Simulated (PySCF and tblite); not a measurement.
The numbers below are computed, except where a source is named.
5 regioisomers of C9H6OS2:

| isomer | SMILES |
| --- | --- |
| A | [CH:1]#[C:2][c:3]1[cH:4][s:5][c:6]2[c:7]([O:8][CH3:9])[cH:10][s:11][c:12]12 |
| B | [CH:1]#[C:2][c:3]1[cH:4][s:5][c:6]2[cH:7][c:8]([O:9][CH3:10])[s:11][c:12]12 |
| C | [CH:1]#[C:2][c:3]1[cH:4][c:5]2[s:6][cH:7][c:8]([O:9][CH3:10])[c:11]2[s:12]1 |
| D | [CH:1]#[C:2][c:3]1[cH:4][c:5]2[s:6][c:7]([O:8][CH3:9])[cH:10][c:11]2[s:12]1 |
| E | [CH:1]#[C:2][c:3]1[c:4]([O:5][CH3:6])[s:7][c:8]2[cH:9][cH:10][s:11][c:12]12 |

Protocol: conformer search, at most 2 conformers an isomer, GFN2-xTB geometries, energies B3LYP/def2-SVP (IEF-PCM, tetrahydrofuran) (D3(BJ) added where defined), weights at 298.15 K with GFN2-xTB thermal terms. Programs: PySCF with density fitting and tblite.

Equilibrium rotational constants and dipole components of each isomer's leading conformer, in random order:

```tsv
set	A (MHz)	B (MHz)	C (MHz)	abs μa	abs μb	abs μc (D)
P	1456	492	369	2.48	0.34	0.00
Q	1293	528	376	2.29	1.87	0.00
R	2296	392	335	2.69	1.61	0.00
S	1159	642	414	1.36	2.82	0.01
T	1337	560	396	1.97	0.57	0.00
```

Task: Match sets and isomers.

Result: P is C (Cs), Q is B (Cs), R is D (Cs), S is E (Cs), T is A (Cs).

The whole study took 15 min on 1 thread of Arm Neoverse V2, shared host (rough), peak memory 1.4 GiB, launched as `OMP_NUM_THREADS=1 python ens_run.py task.json out`.
